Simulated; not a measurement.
Neutral protactinium, configuration [Rn] 5f2 6d1 7s2 (the NIST ground configuration). Method: scalar-relativistic Kohn-Sham, LDA (Slater exchange, VWN5 correlation), spin-polarised, spherical densities, finite nucleus; open shells are filled with parallel spins first (spin-orbit coupling, left out, can overturn this in heavy ions); Fermi nuclear charge, rms radius 5.6995 fm; hard spherical wall at 2.5 bohr; computed with a radial shooting solver on a logarithmic mesh with Libxc functionals.

Radial electron density D(r) = 4 pi r^2 rho(r):

r (bohr),D(r) (e/bohr),spin D(r)
0.0007204,13.35,-0.0000358
0.0008253,16.07,-0.0000430
0.0009456,19.29,-0.0000514
0.001075,22.84,-0.0000605
0.001231,27.21,-0.0000717
0.001411,32.28,-0.0000846
0.001616,38.11,-0.0000991
0.001837,44.31,-0.000114
0.002104,51.70,-0.000132
0.002411,59.87,-0.000152
0.00274,68.22,-0.000171
0.003139,77.65,-0.000192
0.003597,87.45,-0.000214
0.004088,96.72,-0.000234
0.004684,106.2,-0.000254
0.005366,114.9,-0.000273
0.006148,122.2,-0.000291
0.006987,127.3,-0.000308
0.008005,130.4,-0.000326
0.009171,130.8,-0.000350
0.01042,129.0,-0.000378
0.01194,125.2,-0.000415
0.01368,120.5,-0.000452
0.01555,116.7,-0.000463
0.01782,115.2,-0.000388
0.02041,118.0,-0.0000985
0.02338,126.1,0.000635
0.02658,138.1,0.00206
0.03045,153.5,0.00489
0.03488,167.9,0.00976
0.03965,176.6,0.0170
0.04542,177.5,0.0281
0.05204,169.4,0.0430
0.05915,156.7,0.0601
0.06777,144.7,0.0797
0.07764,140.9,0.0979
0.08895,148.2,0.112
0.1011,161.0,0.120
0.1158,170.7,0.128
0.1327,166.5,0.147
0.1508,148.4,0.190
0.1728,123.0,0.272
0.198,105.9,0.387
0.225,105.1,0.489
0.2578,115.3,0.535
0.2953,122.4,0.464
0.3383,114.4,0.282
0.3845,93.90,0.0895
0.4406,68.74,-0.00177
0.5047,50.68,0.138
0.5737,42.50,0.489
0.6572,38.72,0.973
0.753,34.74,1.39
0.8558,29.45,1.62
0.9805,23.72,1.72
1.123,19.26,1.83
1.287,16.14,2.05
1.463,14.12,2.30
1.676,12.58,2.30
1.92,9.767,1.70
2.182,4.230,0.663

D(r) has 4 maxima, at r = 0.00881, 0.0430, 0.120, 0.298 bohr, and minima at 0.0175, 0.0758, 0.213 bohr, inside which lie 1.84, 10.83, 30.15 electrons.

The calculation behind this took 0.23 s of wall time on one thread (processor not recorded).
